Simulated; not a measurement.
Reactions of GeH6OSn (`[OH][GeH2][SnH3]`).

Calculated with an electronic-structure code (gas phase, PBE0-D4/def2-TZVP geometries, no zero-point term in ΔE). CCSD(T)/CBS adds triple-zeta CCSD(T) − MP2 to the extrapolated MP2 energy (def2 sets, frozen cores). This one scheme is used for every species. DFT in def2-TZVPP. def2 core potentials past Kr. For Ge, I, Se, Sn outer-core shells are correlated without core-valence functions, which leaves a few kJ/mol of doubt a bond. Scalar relativity is left out up to krypton. One conformer a species, not always the lowest.

| reaction | ωB97X-V (kJ/mol) | CCSD(T)/CBS(def2) (kJ/mol) |
| --- | --- | --- |
| `[OH][GeH2][SnH3]` + `O[SiH2]O` → `O[SiH2][O][GeH2][OH]` + `[SnH4]` | -23 | -14 |
| `[OH][GeH2][SnH3]` + `O[SiH3]` → `[SiH3][O][SnH3]` + `[OH][GeH3]` | 3 | 6 |
| `[OH][GeH2][SnH3]` + `CC[SiH3]` → `C[CH]([SiH3])[SnH3]` + `[OH][GeH3]` | 59 | 54 |
| `[OH][GeH2][SnH3]` + `N[SiH3]` → `[SiH3][NH][SnH3]` + `[OH][GeH3]` | 35 | 35 |
| `[OH][GeH2][SnH3]` + `NCF` → `FC[NH][SnH3]` + `[OH][GeH3]` | 46 | 48 |
| `[OH][GeH2][SnH3]` + HI → `[SnH3][I]` + `[OH][GeH3]` | -73 | -74 |
| `[OH][GeH2][SnH3]` + `N[SiH](O)Cl` → `[OH][GeH2][SiH](O)Cl` + `[NH2][SnH3]` | 110 | 113 |
| `[OH][GeH2][SnH3]` + `O[SiH3]` → `[OH][GeH2][O][SiH3]` + `[SnH4]` | -26 | -17 |
| `[OH][GeH2][SnH3]` + H₂ → `[OH][GeH3]` + `[SnH4]` | 15 | 26 |
| `[OH][GeH2][SnH3]` + `C[SeH]` → `C[Se][SnH3]` + `[OH][GeH3]` | -32 | -36 |

Largest T1 diagnostic: 0.013, for `[SnH4]`.

Wall times of runs on species here (2 to 14 atoms): PBE0-D4/def2-TZVPP single point (22 runs), 0.05 to 6 s each on 2 to 4 threads, plus one NVIDIA H100 GPU for one of the runs; PBE0-D4/def2-TZVP vibrational analysis (18 runs), 0.15 s to 3.2 min each on 2 to 4 threads. They ran on various AMD EPYC, Arm Neoverse and Intel Xeon processors (where recorded). Some hosts and some GPUs were shared with other jobs. The program was a development build.
